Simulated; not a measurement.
Cm, configuration [Rn] 5f7 6d1 7s2. Method: scalar-relativistic Kohn-Sham, r2SCAN, spin-unpolarised, spherical densities, finite nucleus; meta-GGA in the generalised Kohn-Sham scheme; Fermi nuclear charge, rms radius 5.8153 fm; computed with a radial shooting solver on a logarithmic mesh with Libxc functionals.

Unscreened Slater integrals over Kohn-Sham orbitals (eV).

F0(6d,6d): 7.8803
F2(6d,6d): 3.9044
F4(6d,6d): 2.5124
F0(6d,7s): 6.8785
G2(6d,7s): 2.7789
F0(6d,5f): 10.244
F2(6d,5f): 2.9672
F4(6d,5f): 1.5188
G1(6d,5f): 1.7041
G3(6d,5f): 1.2362
G5(6d,5f): 0.91968
F0(6d,6p): 9.8304
F2(6d,6p): 4.1448
G1(6d,6p): 4.2520
G3(6d,6p): 2.6293
F0(7s,7s): 6.3354
F0(7s,5f): 8.0681
G3(7s,5f): 0.42728
F0(7s,6p): 7.8560
G1(7s,6p): 0.69702
F0(5f,5f): 20.319
F2(5f,5f): 9.9658
F4(5f,5f): 6.4666
F6(5f,5f): 4.7335
F0(5f,6p): 16.364
F2(5f,6p): 7.2582
G2(5f,6p): 4.8751
G4(5f,6p): 3.5721
F0(6p,6p): 14.585
F2(6p,6p): 7.9506

Derived for the open shells (J is the average intra-shell exchange parameter used in DFT+U). 5f: F4/F2 = 0.649, F6/F2 = 0.475, J = (286 F2 + 195 F4 + 250 F6)/6435 = 0.8228 eV. 6d: Racah B = F2/49 - 5 F4/441 = 0.05120 eV, C = 35 F4/441 = 0.1994 eV, C/B = 3.89, F4/F2 = 0.643, J = (F2 + F4)/14 = 0.4583 eV.

The calculation behind this took 0.17 s of wall time on one thread (processor not recorded).
